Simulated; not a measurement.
Task: These are the eigenvalues of the occupied orbitals of an atom or ion with whole-number occupations (hartree). Calculated with a radial shooting solver on a logarithmic mesh with Libxc functionals: scalar-relativistic Kohn-Sham, RPBE, spin-polarised, spherical densities, point nucleus.

1s down: -4155.073
1s up: -4155.073
2s up: -773.8500
2s down: -773.8500
2p up: -644.8534
2p down: -644.8533
3s up: -194.8219
3s down: -194.8163
3p up: -158.9308
3p down: -158.9249
3d up: -127.3894
3d down: -127.3849
4s up: -49.46939
4s down: -49.46568
4p up: -37.74664
4p down: -37.74364
4d up: -25.80585
4d down: -25.80263
4f up: -13.08470
4f down: -13.07939
5s up: -11.09892
5s down: -11.08016
5p up: -7.51195
5p down: -7.48562
5d up: -3.70251
5d down: -3.66691
6s up: -1.96424
6s down: -1.92113
6p up: -1.10074
6p down: -1.06617
5f up: -0.36549
7s up: -0.35794
7s down: -0.34992

Which element is it, and in what charge state? The configuration may be excited. Open shells, if any, are filled with parallel spins first.

Result: Z = 91, protactinium, charge +1: Pa+ in [Rn] 5f2 7s2. The list shows which subshells hold electrons but not how many an open one holds; the 1s level, -4155.1 hartree, gives Z - s = 91.2 by -(Z - s)^2/2, which with screening and relativity narrows Z to a few neighbours, and the depths of the outer levels then fix element, charge and occupations together.

Time and hardware: the run behind this took 0.42 s (wall time) on one thread of Intel Xeon Platinum 8488C. The host was shared, so the time is rough.
